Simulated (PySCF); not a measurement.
**Steps of a relaxation of [Ra(NH3)6]2+**

[Ra(NH3)6]2+ (singlet). PySCF 2.14.0, RKS r2SCAN, Ra CRENBL with ECP78, N def2-SVP, H def2-SVP; non-relativistic Hamiltonian with scalar-relativistic core potentials where named; density fitting; no spin-orbit coupling. Origin of the start: template. Columns: position (Å) and force (eV/Å). Energies are counted from the last step; some of the 8 steps are shown. Forces carry noise of the integration grid, about 0.01 to 0.03 eV/Å.

Run from Python with OMP_NUM_THREADS=4. Where DIIS fails, smearing, a level shift and second-order steps follow.
It took 2.1 min on 4 threads of Arm Neoverse V1 (shared host), from the converged density of the start.

```xyz
25
step 0  E = 0.287 eV
Ra    0.0000    0.0000    0.0000     0.00    0.00    0.00
N     0.0000    0.0000    2.8900     0.00    0.00   -0.21
H     0.8133    0.4696    3.2880     0.06    0.04    0.25
H    -0.8133    0.4696    3.2880    -0.06    0.04    0.25
H     0.0000   -0.9392    3.2880     0.00   -0.07    0.25
N     0.0000    0.0000   -2.8900     0.00    0.00    0.21
H     0.8133   -0.4696   -3.2880     0.06   -0.04   -0.25
H    -0.8133   -0.4696   -3.2880    -0.06   -0.04   -0.25
H     0.0000    0.9392   -3.2880     0.00    0.07   -0.25
N     2.8900    0.0000    0.0000    -0.21    0.00    0.00
H     3.2880   -0.4696    0.8133     0.25   -0.04    0.07
H     3.2880   -0.4696   -0.8133     0.25   -0.03   -0.06
H     3.2880    0.9392    0.0000     0.25    0.07    0.00
N     0.0000    2.8900    0.0000     0.00   -0.21    0.00
H     0.4696    3.2880    0.8133     0.03    0.25    0.07
H     0.4696    3.2880   -0.8133     0.04    0.25   -0.06
H    -0.9392    3.2880    0.0000    -0.07    0.25    0.00
N    -2.8900    0.0000    0.0000     0.21    0.00    0.00
H    -3.2880    0.4696    0.8133    -0.25    0.03    0.06
H    -3.2880    0.4696   -0.8133    -0.25    0.04   -0.07
H    -3.2880   -0.9392    0.0000    -0.25   -0.07    0.00
N     0.0000   -2.8900    0.0000     0.00    0.21    0.00
H    -0.4696   -3.2880    0.8133    -0.04   -0.25    0.06
H    -0.4696   -3.2880   -0.8133    -0.03   -0.25   -0.07
H     0.9392   -3.2880    0.0000     0.07   -0.25    0.00
```

```xyz
25
step 2  E = 0.063 eV
Ra    0.0000    0.0000    0.0000     0.00    0.00    0.00
N     0.0009    0.0013    2.9503     0.00    0.00    0.28
H     0.8056    0.4658    3.3864    -0.02   -0.01    0.00
H    -0.8034    0.4657    3.3872     0.02   -0.01    0.00
H     0.0012   -0.9276    3.3869     0.00    0.02    0.00
N    -0.0009   -0.0013   -2.9503     0.00    0.00   -0.28
H     0.8034   -0.4657   -3.3872    -0.02    0.01    0.00
H    -0.8056   -0.4658   -3.3864     0.02    0.01    0.00
H    -0.0012    0.9276   -3.3869     0.00   -0.02    0.00
N     2.9502   -0.0006    0.0004     0.28    0.00    0.00
H     3.3865   -0.4646    0.8053     0.00    0.01   -0.02
H     3.3875   -0.4643   -0.8041     0.00    0.01    0.02
H     3.3856    0.9290    0.0003     0.00   -0.02    0.00
N     0.0006    2.9502    0.0007     0.00    0.28    0.00
H     0.4621    3.3861    0.8073    -0.01    0.00   -0.02
H     0.4668    3.3879   -0.8021    -0.01    0.01    0.02
H    -0.9290    3.3856   -0.0012     0.02    0.00    0.00
N    -2.9502    0.0006   -0.0004    -0.28    0.00    0.00
H    -3.3875    0.4643    0.8041     0.00   -0.01   -0.02
H    -3.3865    0.4646   -0.8053     0.00   -0.01    0.02
H    -3.3856   -0.9290   -0.0003     0.00    0.02    0.00
N    -0.0006   -2.9502   -0.0007     0.00   -0.28    0.00
H    -0.4668   -3.3879    0.8021     0.01   -0.01   -0.02
H    -0.4621   -3.3861   -0.8073     0.01    0.00    0.02
H     0.9290   -3.3856    0.0012    -0.02    0.00    0.00
```

```xyz
25
step 5  E = 0.000 eV
Ra    0.0000    0.0000    0.0000     0.00    0.00    0.00
N     0.0025    0.0041    3.0459     0.00    0.00    0.05
H     0.8066    0.4688    3.4817     0.00    0.00   -0.01
H    -0.8009    0.4681    3.4837     0.00    0.00   -0.01
H     0.0035   -0.9237    3.4837     0.00    0.00   -0.01
N    -0.0025   -0.0041   -3.0459     0.00    0.00   -0.05
H     0.8009   -0.4681   -3.4837     0.00    0.00    0.01
H    -0.8066   -0.4688   -3.4817     0.00    0.00    0.01
H    -0.0035    0.9237   -3.4837     0.00    0.00    0.01
N     3.0456   -0.0011    0.0010     0.05    0.00    0.00
H     3.4826   -0.4644    0.8053    -0.01    0.00    0.00
H     3.4849   -0.4637   -0.8024    -0.01    0.00    0.00
H     3.4805    0.9281    0.0014    -0.01    0.00    0.00
N     0.0012    3.0456    0.0029     0.00    0.05    0.00
H     0.4576    3.4812    0.8119     0.00   -0.01    0.00
H     0.4706    3.4863   -0.7958     0.00   -0.01    0.00
H    -0.9280    3.4805   -0.0030     0.00   -0.01    0.00
N    -3.0456    0.0011   -0.0010    -0.05    0.00    0.00
H    -3.4849    0.4637    0.8024     0.01    0.00    0.00
H    -3.4826    0.4644   -0.8053     0.01    0.00    0.00
H    -3.4805   -0.9281   -0.0014     0.01    0.00    0.00
N    -0.0012   -3.0456   -0.0029     0.00   -0.05    0.00
H    -0.4706   -3.4863    0.7958     0.00    0.01    0.00
H    -0.4576   -3.4812   -0.8119     0.00    0.01    0.00
H     0.9280   -3.4805    0.0030     0.00    0.01    0.00
```

Task: Where does the relaxation end?

Result: It converges at step 7 in Ci:
```xyz
25
step 7  E = 0
Ra    0.0000    0.0000    0.0000
N     0.0031    0.0049    3.0498
H     0.8079    0.4704    3.4828
H    -0.8011    0.4694    3.4850
H     0.0043   -0.9235    3.4855
N    -0.0031   -0.0049   -3.0498
H     0.8011   -0.4694   -3.4850
H    -0.8079   -0.4704   -3.4828
H    -0.0043    0.9235   -3.4855
N     3.0496   -0.0011    0.0011
H     3.4840   -0.4649    0.8062
H     3.4864   -0.4641   -0.8030
H     3.4819    0.9289    0.0018
N     0.0012    3.0496    0.0037
H     0.4563    3.4822    0.8146
H     0.4728    3.4880   -0.7945
H    -0.9288    3.4819   -0.0040
N    -3.0496    0.0011   -0.0011
H    -3.4864    0.4641    0.8030
H    -3.4840    0.4649   -0.8062
H    -3.4819   -0.9289   -0.0018
N    -0.0012   -3.0496   -0.0037
H    -0.4728   -3.4880    0.7945
H    -0.4563   -3.4822   -0.8146
H     0.9288   -3.4819    0.0040
```

Task: How did the contacts change?

Result: 
```json
{"contact": "Ra1–N2 (NH3)", "start (Å)": "2.890", "end (Å)": "3.050"}
{"contact": "Ra1–N6 (NH3)", "start (Å)": "2.890", "end (Å)": "3.050"}
{"contact": "Ra1–N10 (NH3)", "start (Å)": "2.890", "end (Å)": "3.050"}
{"contact": "Ra1–N14 (NH3)", "start (Å)": "2.890", "end (Å)": "3.050"}
{"contact": "Ra1–N18 (NH3)", "start (Å)": "2.890", "end (Å)": "3.050"}
{"contact": "Ra1–N22 (NH3)", "start (Å)": "2.890", "end (Å)": "3.050"}
```


No frequency check is given that shows the relaxed geometry to be a minimum.
